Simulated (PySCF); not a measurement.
PySCF input file for C₄H₅, SMILES C=[C]C=C (connectivity only; charge and spin as stated), charge +1, multiplicity 1, ωB97X/def2-TZVPD. The structure is a stationary point at B3LYP-D3(BJ)/def2-SVP. The spin state was assumed, not searched. The isomer is the one that the SMILES or the coordinates give; other isomers of the formula were not compared. The values are those of a single conformer.

```python
import numpy as np
from pyscf import gto, scf, dft, lo
from pyscf.data import radii
from pyscf.prop.polarizability import rks as pol

mol = gto.M(
    atom='''
    C    -0.17656760    1.84730977   -0.00000000
    C     0.16426925    0.61060252    0.00000000
    C     0.54578993   -0.71099303    0.00000000
    C    -0.42124954   -1.68781930   -0.00000000
    H    -0.32668807    2.39532547    0.94483816
    H    -0.32668806    2.39532547   -0.94483816
    H     1.61360695   -0.96229228    0.00000000
    H    -1.48704117   -1.43390284   -0.00000000
    H    -0.14664195   -2.74905550   -0.00000000
    ''',
    basis='def2-TZVPD',
    charge=1,
    spin=0,
    symmetry=True,
    max_memory=1600,
    verbose=4,
)
mf = dft.RKS(mol, xc='wb97x').density_fit(auxbasis='def2-universal-jkfit')
mf.grids.level = 3
mf.conv_tol = 1e-10
mf.max_cycle = 100
mf.kernel()
mf.analyze()

# [left out here: the lines that compute and print the populations, bond orders and multipoles]
```

Program output:

```
PySCF version 2.14.0

[INPUT] verbose = 4
[INPUT] num. atoms = 9
[INPUT] num. electrons = 28
[INPUT] charge = 1
[INPUT] spin (= nelec alpha-beta = 2S) = 0
[INPUT] symmetry True subgroup None
[INPUT] Mole.unit = angstrom
[INPUT] Symbol           X                Y                Z      unit          X                Y                Z       unit  Magmom
[INPUT]  1 C     -0.176567600000   1.847309770000   0.000000000000 AA   -0.333664406472   3.490909532533   0.000000000000 Bohr   0.0
[INPUT]  2 C      0.164269250000   0.610602520000   0.000000000000 AA    0.310423893188   1.153871533769   0.000000000000 Bohr   0.0
[INPUT]  3 C      0.545789930000  -0.710993030000   0.000000000000 AA    1.031393489246  -1.343582103175   0.000000000000 Bohr   0.0
[INPUT]  4 C     -0.421249540000  -1.687819300000   0.000000000000 AA   -0.796046260699  -3.189516224755   0.000000000000 Bohr   0.0
[INPUT]  5 H     -0.326688070000   2.395325470000   0.944838160000 AA   -0.617350980463   4.526509117495   1.785485354438 Bohr   0.0
[INPUT]  6 H     -0.326688060000   2.395325470000  -0.944838160000 AA   -0.617350961565   4.526509117495  -1.785485354438 Bohr   0.0
[INPUT]  7 H      1.613606950000  -0.962292280000   0.000000000000 AA    3.049275208195  -1.818468860983   0.000000000000 Bohr   0.0
[INPUT]  8 H     -1.487041170000  -1.433902840000   0.000000000000 AA   -2.810100547253  -2.709683656836   0.000000000000 Bohr   0.0
[INPUT]  9 H     -0.146641950000  -2.749055500000   0.000000000000 AA   -0.277113123872  -5.194961996229   0.000000000000 Bohr   0.0

nuclear repulsion = 96.2996544774563
point group symmetry = Cs
symmetry origin: [-3.90977817e-09  5.21303763e-09  0.00000000e+00]
symmetry axis x: [ 1.00000000e+00 -3.20163851e-10 -1.46134803e-09]
symmetry axis y: [-3.20163851e-10 -1.00000000e+00  1.16020539e-16]
symmetry axis z: [ 1.46134803e-09 -5.73650647e-17  1.00000000e+00]
num. orbitals of irrep A' = 130
num. orbitals of irrep A" = 63
number of shells = 77
number of NR pGTOs = 263
number of NR cGTOs = 193
basis = def2-TZVPD
ecp = {}


[settings echo left out]
init E= -155.808217126563
HOMO (A') = -0.305509084970595  LUMO (A") = -0.141489431223373  gap/eV = 4.46320
cycle= 1 E= -155.013170080842  delta_E= 0.795  |g|= 0.33  |ddm|= 3.49
HOMO (A') = -0.664728434259146  LUMO (A") = -0.332087659968151  gap/eV = 9.05162
cycle= 2 E= -155.036993817931  delta_E= -0.0238  |g|= 0.264  |ddm|= 0.854
HOMO (A') = -0.630985756211977  LUMO (A") = -0.276993705766055  gap/eV = 9.63261
cycle= 3 E= -155.052776826846  delta_E= -0.0158  |g|= 0.0593  |ddm|= 0.612
HOMO (A') = -0.622281524095342  LUMO (A") = -0.267012677095991  gap/eV = 9.66736
cycle= 4 E= -155.053759785761  delta_E= -0.000983  |g|= 0.0264  |ddm|= 0.259
HOMO (A') = -0.622564502722923  LUMO (A") = -0.26766025068642  gap/eV = 9.65744
cycle= 5 E= -155.053949215463  delta_E= -0.000189  |g|= 0.00569  |ddm|= 0.0955
HOMO (A') = -0.623520461073401  LUMO (A") = -0.26725084962787  gap/eV = 9.69459
cycle= 6 E= -155.053966285533  delta_E= -1.71e-05  |g|= 0.00328  |ddm|= 0.018
HOMO (A') = -0.622880811156328  LUMO (A") = -0.266989277429722  gap/eV = 9.68430
cycle= 7 E= -155.053971309983  delta_E= -5.02e-06  |g|= 0.000843  |ddm|= 0.0117
HOMO (A') = -0.622952511162943  LUMO (A") = -0.266957863264381  gap/eV = 9.68711
cycle= 8 E= -155.053971889891  delta_E= -5.8e-07  |g|= 0.000215  |ddm|= 0.00366
HOMO (A') = -0.622920401905791  LUMO (A") = -0.266947355503075  gap/eV = 9.68652
cycle= 9 E= -155.053971911052  delta_E= -2.12e-08  |g|= 7.68e-05  |ddm|= 0.00081
HOMO (A') = -0.622923867856915  LUMO (A") = -0.266947677764301  gap/eV = 9.68661
cycle= 10 E= -155.053971913136  delta_E= -2.08e-09  |g|= 2.46e-05  |ddm|= 0.000206
HOMO (A') = -0.622920354013218  LUMO (A") = -0.266948034189495  gap/eV = 9.68650
cycle= 11 E= -155.053971913436  delta_E= -3e-10  |g|= 5.14e-06  |ddm|= 0.000141
HOMO (A') = -0.62291996013294  LUMO (A") = -0.26694899447172  gap/eV = 9.68646
cycle= 12 E= -155.053971913453  delta_E= -1.71e-11  |g|= 3.27e-06  |ddm|= 2.98e-05
HOMO (A') = -0.622919169317218  LUMO (A") = -0.266948408011136  gap/eV = 9.68646
Extra cycle  E= -155.053971913455  delta_E= -2.22e-12  |g|= 2.89e-06  |ddm|= 1.2e-05
converged SCF energy = -155.053971913455
**** SCF Summaries ****
Total Energy =                        -155.053971913455314
Nuclear Repulsion Energy =              96.299654477456315
One-electron Energy =                 -390.683112325670834
Two-electron Energy =                  139.329485934759191
Two-electron Coulomb Energy =          162.441065043788200
DFT Exchange-Correlation Energy =      -23.111579109028998
HOMO-LUMO gap [eV] =                     9.686457797733075
Wave-function symmetry = A'
occupancy for each irrep:     A'   A"
                              12    2
**** MO energy ****
MO #1 (A' #1), energy= -10.572745626535 occ= 2
MO #2 (A' #2), energy= -10.5516002911104 occ= 2
MO #3 (A' #3), energy= -10.5152573894903 occ= 2
MO #4 (A' #4), energy= -10.5035829056861 occ= 2
[...]
pop of  0 C 5dyz          0.00015
pop of  0 C 5dz^2         0.00034
pop of  0 C 5dxz          0.00001
pop of  0 C 5dx2-y2       0.00037
pop of  0 C 4f-3          0.00035
pop of  0 C 4f-2          0.00023
pop of  0 C 4f-1          0.00108
pop of  0 C 4f+0          0.00005
pop of  0 C 4f+1          0.00016
pop of  0 C 4f+2          0.00064
pop of  0 C 4f+3          0.00039
pop of  1 C 1s            1.99991
pop of  1 C 2s            0.99484
pop of  1 C 3s            0.00536
pop of  1 C 4s            0.00121
pop of  1 C 5s            0.00084
pop of  1 C 6s            0.00031
pop of  1 C 2px           1.07509
pop of  1 C 2py           1.10552
pop of  1 C 2pz           0.51319
pop of  1 C 3px           0.00306
pop of  1 C 3py           0.00417
pop of  1 C 3pz           0.00308
pop of  1 C 4px           0.00020
pop of  1 C 4py           0.00084
pop of  1 C 4pz           0.00004
pop of  1 C 3dxy          0.00116
pop of  1 C 3dyz          0.00085
pop of  1 C 3dz^2         0.00090
pop of  1 C 3dxz          0.00003
pop of  1 C 3dx2-y2       0.00228
pop of  1 C 4dxy          0.00086
pop of  1 C 4dyz          0.00064
pop of  1 C 4dz^2         0.00005
pop of  1 C 4dxz          0.00018
pop of  1 C 4dx2-y2       0.00025
pop of  1 C 5dxy          0.00053
pop of  1 C 5dyz          0.00025
pop of  1 C 5dz^2         0.00022
pop of  1 C 5dxz          0.00003
pop of  1 C 5dx2-y2       0.00059
pop of  1 C 4f-3          0.00140
pop of  1 C 4f-2          0.00003
pop of  1 C 4f-1          0.00100
pop of  1 C 4f+0          0.00013
pop of  1 C 4f+1          0.00010
pop of  1 C 4f+2          0.00024
pop of  1 C 4f+3          0.00143
pop of  2 C 1s            1.99991
pop of  2 C 2s            0.95559
pop of  2 C 3s            0.00384
pop of  2 C 4s            0.00138
pop of  2 C 5s            0.00063
pop of  2 C 6s            0.00027
pop of  2 C 2px           1.12444
pop of  2 C 2py           0.98540
pop of  2 C 2pz           1.04335
pop of  2 C 3px           0.00390
pop of  2 C 3py           0.00518
pop of  2 C 3pz           0.00058
pop of  2 C 4px           0.00076
pop of  2 C 4py           0.00190
pop of  2 C 4pz           0.00017
pop of  2 C 3dxy          0.00213
pop of  2 C 3dyz          0.00005
pop of  2 C 3dz^2         0.00224
pop of  2 C 3dxz          0.00129
pop of  2 C 3dx2-y2       0.00128
pop of  2 C 4dxy          0.00032
pop of  2 C 4dyz          0.00023
pop of  2 C 4dz^2         0.00012
pop of  2 C 4dxz          0.00001
pop of  2 C 4dx2-y2       0.00130
pop of  2 C 5dxy          0.00047
pop of  2 C 5dyz          0.00040
pop of  2 C 5dz^2         0.00026
pop of  2 C 5dxz          0.00006
pop of  2 C 5dx2-y2       0.00072
pop of  2 C 4f-3          0.00060
pop of  2 C 4f-2          0.00000
pop of  2 C 4f-1          0.00040
pop of  2 C 4f+0          0.00047
pop of  2 C 4f+1          0.00068
pop of  2 C 4f+2          0.00001
pop of  2 C 4f+3          0.00074
pop of  3 C 1s            1.99991
pop of  3 C 2s            1.07533
pop of  3 C 3s            0.00375
pop of  3 C 4s            0.00098
pop of  3 C 5s            0.00029
pop of  3 C 6s            0.00017
pop of  3 C 2px           1.13722
pop of  3 C 2py           1.14102
pop of  3 C 2pz           0.56948
pop of  3 C 3px           0.00518
pop of  3 C 3py           0.00492
pop of  3 C 3pz           0.00014
pop of  3 C 4px           0.00077
pop of  3 C 4py           0.00068
pop of  3 C 4pz           0.00005
pop of  3 C 3dxy          0.00306
pop of  3 C 3dyz          0.00120
pop of  3 C 3dz^2         0.00235
pop of  3 C 3dxz          0.00033
pop of  3 C 3dx2-y2       0.00118
pop of  3 C 4dxy          0.00006
pop of  3 C 4dyz          0.00005
pop of  3 C 4dz^2         0.00011
pop of  3 C 4dxz          0.00007
pop of  3 C 4dx2-y2       0.00159
pop of  3 C 5dxy          0.00039
pop of  3 C 5dyz          0.00016
pop of  3 C 5dz^2         0.00023
pop of  3 C 5dxz          0.00002
pop of  3 C 5dx2-y2       0.00084
pop of  3 C 4f-3          0.00064
pop of  3 C 4f-2          0.00000
pop of  3 C 4f-1          0.00045
pop of  3 C 4f+0          0.00013
pop of  3 C 4f+1          0.00043
pop of  3 C 4f+2          0.00001
pop of  3 C 4f+3          0.00068
pop of  4 H 1s            0.75674
pop of  4 H 2s            0.00680
pop of  4 H 3s            0.00341
pop of  4 H 2px           0.00016
pop of  4 H 2py           0.00123
pop of  4 H 2pz           0.00098
pop of  4 H 3px           0.00023
pop of  4 H 3py           0.00107
pop of  4 H 3pz           0.00071
pop of  5 H 1s            0.75674
pop of  5 H 2s            0.00680
pop of  5 H 3s            0.00341
pop of  5 H 2px           0.00016
pop of  5 H 2py           0.00123
pop of  5 H 2pz           0.00098
pop of  5 H 3px           0.00023
pop of  5 H 3py           0.00107
pop of  5 H 3pz           0.00071
pop of  6 H 1s            0.80046
pop of  6 H 2s            0.00613
pop of  6 H 3s            0.00327
pop of  6 H 2px           0.00146
pop of  6 H 2py           0.00094
pop of  6 H 2pz           0.00004
pop of  6 H 3px           0.00051
pop of  6 H 3py           0.00121
pop of  6 H 3pz           0.00019
pop of  7 H 1s            0.80085
pop of  7 H 2s            0.00643
pop of  7 H 3s            0.00345
pop of  7 H 2px           0.00181
pop of  7 H 2py           0.00067
pop of  7 H 2pz           0.00003
pop of  7 H 3px           0.00038
pop of  7 H 3py           0.00141
pop of  7 H 3pz           0.00009
pop of  8 H 1s            0.79217
pop of  8 H 2s            0.00694
pop of  8 H 3s            0.00358
pop of  8 H 2px           0.00073
pop of  8 H 2py           0.00171
pop of  8 H 2pz           0.00001
pop of  8 H 3px           0.00143
pop of  8 H 3py           0.00040
pop of  8 H 3pz           0.00009
 [note: PySCF takes these on meta-Lowdin orbitals]
 ** Mulliken atomic charges  **
charge of    0C =     -0.20513
charge of    1C =      0.27919
charge of    2C =     -0.14110
charge of    3C =      0.04611
charge of    4H =      0.22867
charge of    5H =      0.22867
charge of    6H =      0.18579
charge of    7H =      0.18487
charge of    8H =      0.19294

WARN: System has nonzero charge 1; the dipole moment is origin-dependent.
Location of origin: [0. 0. 0.]

Dipole moment(X, Y, Z, Debye): -0.60337, -0.28551,  0.00000
Mulliken charges [-0.4584  0.2376 -0.1337 -0.4827  0.3665  0.3665  0.3845  0.381   0.3388] spin [0. 0. 0. 0. 0. 0. 0. 0. 0.]
lowdin charges [ 0.1392  0.0698 -0.0892  0.2365  0.1351  0.1351  0.1408  0.1172  0.1153] spin [0. 0. 0. 0. 0. 0. 0. 0. 0.]
meta_lowdin charges [-0.2051  0.2792 -0.1411  0.0461  0.2287  0.2287  0.1858  0.1849  0.1929] spin [0. 0. 0. 0. 0. 0. 0. 0. 0.]
IAO charges [-0.2724  0.2849 -0.1856 -0.0196  0.2622  0.2622  0.2213  0.219   0.228 ] spin [0. 0. 0. 0. 0. 0. 0. 0. 0.]
bond order C1-C2: Mayer 1.987, Wiberg (Lowdin) 2.173
bond order C1-C3: Mayer -0.426, Wiberg (Lowdin) 0.368
bond order C2-C3: Mayer 1.235, Wiberg (Lowdin) 1.593
bond order C2-C4: Mayer 0.155, Wiberg (Lowdin) 0.535
bond order C3-C4: Mayer 1.332, Wiberg (Lowdin) 1.786
bond order C1-H5: Mayer 0.800, Wiberg (Lowdin) 0.819
bond order C2-H5: Mayer 0.051, Wiberg (Lowdin) 0.272
bond order C1-H6: Mayer 0.800, Wiberg (Lowdin) 0.819
bond order C2-H6: Mayer 0.051, Wiberg (Lowdin) 0.272
bond order H5-H6: Mayer -0.001, Wiberg (Lowdin) 0.103
bond order C2-H7: Mayer 0.002, Wiberg (Lowdin) 0.192
bond order C3-H7: Mayer 0.774, Wiberg (Lowdin) 0.785
bond order C4-H7: Mayer -0.072, Wiberg (Lowdin) 0.186
bond order C3-H8: Mayer -0.061, Wiberg (Lowdin) 0.202
bond order C4-H8: Mayer 0.878, Wiberg (Lowdin) 0.853
bond order C3-H9: Mayer -0.014, Wiberg (Lowdin) 0.203
bond order C4-H9: Mayer 0.885, Wiberg (Lowdin) 0.865
bond order H8-H9: Mayer 0.007, Wiberg (Lowdin) 0.104
dipole / D [-0.6034 -0.2855  0.    ] traceless quadrupole (Buckingham) / D A [[-7.5218 -0.6103 -0.    ]
 [-0.6103 17.5085  0.    ]
 [-0.      0.     -9.9867]]
ESP charges [-0.5426  0.3804 -0.1477 -0.0019  0.3481  0.3481  0.2071  0.1907  0.2178]
Isotropic polarizability 47.3438476126
Polarizability anisotropy 46.0480797525
```

Self-consistency was reached.
